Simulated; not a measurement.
Born–Oppenheimer molecular dynamics of BCl$_{2}$H$_{5}$OSi (10 atoms, charge 0, multiplicity 1). It starts at the highest image of a converged band. Of that band: The profile has 2 maxima (images 2, 5) with wells between them (image 3): this band takes more than one step, which may be the mechanism or a detour left from its start path. Neighbouring images differ by up to 1.5 eV, so the band resolves the path poorly. A vibrational analysis at the climbing image gives one clearly imaginary mode, 1412i cm⁻¹: a first-order saddle point.

Computed with RKS PBE0-D4/def2-SVP.

```
ensemble                      : NVE (velocity Verlet)
time step                     : 0.5 fs
steps asked                   : 200
starting velocities drawn for : 100 K
seed                          : 6346
```

First frame:

```xyz
10
Properties=species:S:1:pos:R:3
B -0.043 -0.215 0.081
H 0.117 0.070 1.395
Cl 1.227 0.639 -0.839
Cl -1.757 0.132 -0.359
O 0.229 -1.695 0.283
Si -0.674 -3.033 -0.278
H 0.136 -4.222 0.095
H -1.999 -3.074 0.397
H -0.812 -2.913 -1.752
H 0.222 -0.971 1.284
```

(1) What does the run give?

(2) What happens to the structure?

(3) How do temperature and energy run in time?

Results:

(1) All steps were run.

```json
{
 "steps done": "200",
 "time covered": "100 fs",
 "mean temperature over the second half": "469 K",
 "spread of the potential energy over the second half": "15.6 meV per atom",
 "mean potential energy of the second half above the start": "-38.1 meV per atom"
}
```

The conserved energy stayed within 0.13 meV per atom of its start (net change 0.032 meV per atom), so the integration is sound. The kinetic energy rose, since the run started high on the potential surface and went downhill. It ends in pieces (BCl2H + H4OSi), so much of that is their flight and rotation, not heat. A run of 0.1 ps of so small a system gives no equilibrium averages. The orbitals stay closed-shell, which can raise the energy where a bond breaks towards radicals; this wasn't checked here.

(2) Between its relaxed ends the band would form H2–H10 and break B1–H2, O5–H10. These pairs go: H2–H10 1.05 → 2.65 Å, B1–H2 1.35 → 1.23 Å, O5–H10 1.24 → 1.01 Å. In the last frame they stand as before the step (other bonds may differ from the relaxed reactants and products). Also parted: B1–O5 1.52 → 1.98 Å. It ends as BCl2H + H4OSi. Pairs count as bonded within 1.25 times the sum of covalent radii (0.12 Å more for H–H). The details hang on the random start.

(3) 
| time (fs) | T (K) | potential energy less start (eV) | conserved less start (meV/atom) |
| --- | --- | --- | --- |
| 0 | 100 | 0.000 | 0.00 |
| 3 | 66 | 0.036 | 0.03 |
| 6 | 52 | 0.050 | 0.03 |
| 9 | 76 | 0.025 | 0.03 |
| 12 | 191 | -0.094 | 0.04 |
| 15 | 464 | -0.376 | 0.02 |
| 18 | 738 | -0.661 | -0.11 |
| 21 | 766 | -0.690 | -0.05 |
| 24 | 701 | -0.622 | 0.00 |
| 27 | 692 | -0.612 | -0.04 |
| 30 | 778 | -0.701 | 0.00 |
| 33 | 867 | -0.793 | -0.05 |
| 36 | 726 | -0.648 | -0.05 |
| 39 | 527 | -0.441 | 0.03 |
| 42 | 537 | -0.452 | 0.04 |
| 45 | 616 | -0.535 | -0.08 |
| 48 | 588 | -0.505 | -0.01 |
| 51 | 549 | -0.464 | -0.05 |
| 54 | 377 | -0.286 | -0.02 |
| 57 | 327 | -0.234 | 0.03 |
| 60 | 416 | -0.327 | -0.03 |
| 63 | 395 | -0.306 | -0.04 |
| 66 | 353 | -0.261 | 0.03 |
| 69 | 446 | -0.358 | 0.02 |
| 72 | 611 | -0.529 | -0.07 |
| 75 | 695 | -0.615 | -0.01 |
| 78 | 732 | -0.654 | -0.01 |
| 81 | 608 | -0.526 | -0.06 |
| 84 | 384 | -0.293 | 0.00 |
| 87 | 226 | -0.130 | 0.07 |
| 90 | 261 | -0.167 | -0.03 |
| 93 | 368 | -0.277 | 0.01 |
| 96 | 579 | -0.496 | 0.01 |
| 99 | 662 | -0.581 | -0.02 |

Run time: 10 min on 2 threads of Arm Neoverse V1, with other jobs on the host, peak memory 0.25 GiB.
